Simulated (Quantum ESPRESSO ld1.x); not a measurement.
Problem. Charge is removed step by step from the 5p3/2 level of the erbium ion Er6+, starting from [Kr] 4d10 4f10 5s2 5p(1/2: 2, 3/2: 2). Level of theory: Dirac Kohn-Sham, revPBE, spin-unpolarised, spherical densities, point nucleus; open shells fill j = l - 1/2 first (ld1.x of Quantum ESPRESSO 7.5). At the starting occupation the eigenvalue is -100.50 eV. Estimate the energy to remove one whole electron from this level, the eigenvalue at the end, and how far E(n) bends from a straight line.

Solution. Delta-SCF 108.58 eV; final eigenvalue -116.72 eV; the deviation from the straight line is -2.028 eV at 0.5 electron removed, the largest on the grid computed. Slater's transition state (half an electron removed) gives 108.56 eV. Integrating minus the eigenvalue over the occupation (Janak's theorem) gives 108.58 eV. The mean slope of the eigenvalue, de/dn, is 16.2 eV per electron. Ionisation energy of Er6+ in the NIST Atomic Spectra Database: 114 eV (theoretical).

Beside tabulated values, note that spin-unpolarised runs miss the spin-polarisation part of the exchange energy of open shells.

Time and hardware: 9 timed runs behind this needed 0.77 to 0.95 s of wall time each (median 0.9 s), on one thread of Intel Xeon at 2.6 GHz. The hosts were shared with other jobs, which can slow a run.
